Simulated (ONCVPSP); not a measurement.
## Ca (Z = 20) ONCV: all-electron and pseudo phase curves

ONCVPSP 4.0.1 input, shortened (lines: element, Z, core and valence counts, functional; n l f; lmax; l rc ep ncon nbas qcut; lloc lpopt rc5 dvloc0; l nproj debl; icmod fcfact rcfact), PBE, scalar-relativistic:

```
  Ca 20.00    3    4        4      upf
    1    0    2.00
    2    0    2.00
    2    1    6.00
    3    0    2.00
    3    1    6.00
    4    0    1.50
    4    1    0.50
    2
    0    1.70    0.00    4    7    6.70
    1    2.05    0.00    5    8    7.90
    2    2.10    0.08    5    8    4.80
    4    1    1.55    6.00
    0    2    1.30
    1    2    3.90
    2    2    1.20
    0    0.00    0.00
```

In the d channel the program set the typed energies aside and used -0.092, 1.108 Ha.

The phase is arctan(r·R′/R) of the radial function R(r), unwrapped; energies in Ha, scanned from -3 to 5 Ha. A pole is an energy at which the radial function vanishes at the test radius. The pseudo phase is shifted by a multiple of π to meet the all-electron one at the reference energy, and phase errors are pseudo minus all-electron; the curves can meet again beyond the range given. Levels narrower than the energy grid can be missing from the lists of poles.

```csv
channel,radius (bohr),reference energy (Ha),"poles, all-electron","poles, pseudo",unbroken range about the reference energy with phases within 0.05 rad,phase error 1 Ha above the reference energy (rad)
s,1.73,-0.15,-1.17,-1.17,the whole range,-0.000
p,2.08,-0.06,"-0.78, 3.99","-0.78, 3.99",the whole range,+0.000
d,2.13,-0.09,"0.38, 4.10","0.38, 4.18",the whole range,+0.000
```

Phases in the d channel:

```tsv
E (Ha)	all-electron	pseudo
-2.98	1.330	1.330
-2.54	1.303	1.303
-2.10	1.266	1.266
-1.66	1.210	1.210
-1.22	1.109	1.109
-0.78	0.864	0.864
-0.34	-0.173	-0.173
0.10	-1.337	-1.337
0.54	-1.660	-1.660
0.98	-1.908	-1.908
1.42	-2.447	-2.447
1.86	-3.766	-3.763
2.30	-4.322	-4.319
2.74	-4.505	-4.502
3.18	-4.599	-4.595
3.62	-4.660	-4.655
4.06	-4.709	-4.701
4.50	-4.754	-4.741
4.94	-4.803	-4.782
```

The ONCVPSP run behind this needed 3.5 s of wall time on one thread (processor not recorded).
